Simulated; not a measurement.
Results of a calculation; reference values are marked as such.
All-electron atom: At II in [Hg] 6p4. Code: a radial shooting solver on a logarithmic mesh with Libxc functionals. Model: Dirac Kohn-Sham, PBE, spin-unpolarised, spherical densities, point nucleus; open shells fill j = l - 1/2 first.

Unscreened Slater integrals over Kohn-Sham orbitals (hartree). Large and small components are both included.

integral,value
"F0(6p3/2,6p3/2)",0.34964
"F2(6p3/2,6p3/2)",0.18929
"F0(6p3/2,6p1/2)",0.36990
"G2(6p3/2,6p1/2)",0.19285
"F0(6p3/2,6s1/2)",0.39306
"G1(6p3/2,6s1/2)",0.22897
"F0(6p3/2,5d5/2)",0.43363
"F2(6p3/2,5d5/2)",0.13151
"G1(6p3/2,5d5/2)",0.043728
"G3(6p3/2,5d5/2)",0.038980
"F0(6p1/2,6p1/2)",0.39554
"F0(6p1/2,6s1/2)",0.42594
"G1(6p1/2,6s1/2)",0.28473
"F0(6p1/2,5d5/2)",0.48287
"G3(6p1/2,5d5/2)",0.060640
"F0(6s1/2,6s1/2)",0.46669
"F0(6s1/2,5d5/2)",0.55210
"G2(6s1/2,5d5/2)",0.11093
"F0(5d5/2,5d5/2)",0.79178
"F2(5d5/2,5d5/2)",0.41661
"F4(5d5/2,5d5/2)",0.28020

The run behind this took 0.25 s of wall time on one thread (processor not recorded).
